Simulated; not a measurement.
Reactions of `PO[AsH2]`.

Computed with an electronic-structure code on PBE0-D4/def2-TZVP structures; ΔE is electronic, products minus reactants. CBS: MP2 limit from def2 TZ/QZ plus the TZ coupled-cluster correction, frozen cores. This one scheme is used for every species. Elements past krypton have def2 core potentials. For As, Ga, Sb outer-core shells are correlated without core-valence functions, which leaves a few kJ/mol of doubt a bond. Scalar relativity is left out up to krypton. One conformer a species, not always the lowest.

Q: Order these by ΔE at CCSD(T)/CBS, lowest first. (An estimate is asked.)
A. `PO[AsH2]` + `CBS` → `PBS` + `CO[AsH2]`
B. `PO[AsH2]` + `[SiH3][GaH2]` → `[GaH2][AsH2]` + `[SiH3]OP`
C. `PO[AsH2]` + `PBS` → `PBSP` + `O[AsH2]`
D. `PO[AsH2]` + `[OH][SbH2]` → `P[O][SbH2]` + `O[AsH2]`
E. `PO[AsH2]` + H₂ → PH₃ + `O[AsH2]`
F. `PO[AsH2]` + `COB(F)F` → `CO[AsH2]` + `FB(F)OP`
G. `PO[AsH2]` + `O[SiH3]` → `[AsH3]` + `O[SiH2]OP`
H. `PO[AsH2]` + `O[SiH2][SiH3]` → `[SiH3][AsH2]` + `O[SiH2]OP`

A: H (-188.7 kJ/mol), B (-172.7 kJ/mol), G (-151.9 kJ/mol), E (-35.3 kJ/mol), C (-18.8 kJ/mol), D (-5.6 kJ/mol), F (+4.7 kJ/mol), A (+56.9 kJ/mol).

Largest T1 diagnostic: 0.016, for `PBSP`.

Wall times of runs on species here (2 to 9 atoms): PBE0-D4/def2-TZVP relaxation (20 runs), 0.15 to 57 s each; PBE0-D4/def2-TZVP vibrational analysis (20 runs), 0.15 s to 3.3 min each. They ran on 2 to 4 threads of various AMD EPYC, Arm Neoverse and Intel Xeon processors (where recorded). Some hosts were shared, so the times are rough. The program was a development build.
